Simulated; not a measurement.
Eu14+, 49 electrons, occupied as [Kr] 4d10 4f1 5s2 (not the ground configuration). Method: scalar-relativistic Kohn-Sham, BLYP, spin-polarised, spherical densities, finite nucleus; open shells are filled with parallel spins first (spin-orbit coupling, left out, can overturn this in heavy ions); Fermi nuclear charge, rms radius 5.1115 fm; computed with a radial shooting solver on a logarithmic mesh with Libxc functionals.

Normalised radial functions P(r) = r R(r), r in bohr:

```
   r/bohr * 4f up (the largest magnitude, 1.28, reaches the edge; | marks zero)
 0.001351 *
 0.002015 *
 0.003006 *
 0.004485 *
  0.00669 *
 0.009901 *
  0.01477 *
  0.02204 *
  0.03287 *
  0.04904 *
  0.07316 | *
   0.1083 |    *
   0.1615 |            *
    0.241 |                           *
   0.3595 |                                             *
   0.5363 |                                                      *
   0.7936 |                                           *
    1.184 |                    *
    1.766 |   *
    2.635 *
```

4f up: eigenvalue -279.05 eV, 0 radial nodes, <r> = 0.655 bohr, 90 % of the charge inside 1.02 bohr.

Time and hardware: the calculation behind this needed 0.29 s (wall time) on one thread (processor not recorded).
